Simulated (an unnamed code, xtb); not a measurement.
Final energies of SnH3(CH3), multiplicity 1 in kcal/mol relative to the start "trigonal monopyramidal, C at the apex", each level at its own relaxed geometry (xtb for GFN2-xTB, else the unnamed code in def2-TZVP with def2 ECPs; correlated levels with the program's default frozen cores; the unnamed code runs restricted). A star marks a level that ends at another structure (bonds, symmetry or shape) than MP2. A few starts can't show that the lowest structure is among them.

The structure taken as zero, at frozen-core MP2/def2-TZVP with def2 ECPs:

```xyz
8

Sn     0.0000     0.0000    -0.9862
C      0.0000     0.0000     1.1389
H     -1.0231     0.0000     1.5129
H      0.5115    -0.8860     1.5129
H      0.5115     0.8860     1.5129
H      1.5887     0.0000    -1.5638
H     -0.7943     1.3758    -1.5639
H     -0.7943    -1.3758    -1.5639
```
Charge 0, spin multiplicity 1.

```
start                                                                                                    ends at MP2 as  GFN2-xTB  CAM-B3LYP  MP2
--------------------------------------------  -------------------------------------------------------------------------  --------  ---------  ---
square pyramidal with the centre at the apex  same bonds, tetrahedral (C3v); against the zero: nearly the same geometry      1.1*        0.0  0.0
trigonal monopyramidal, C at the apex                                                     same bonds, tetrahedral (C3v)       0.0        0.0  0.0
```

* square pyramidal with the centre at the apex, GFN2-xTB: complex of CH4Sn + H2 (closest contact H···H 2.6 Å), [CH3][SnH].[H][H] (C1).
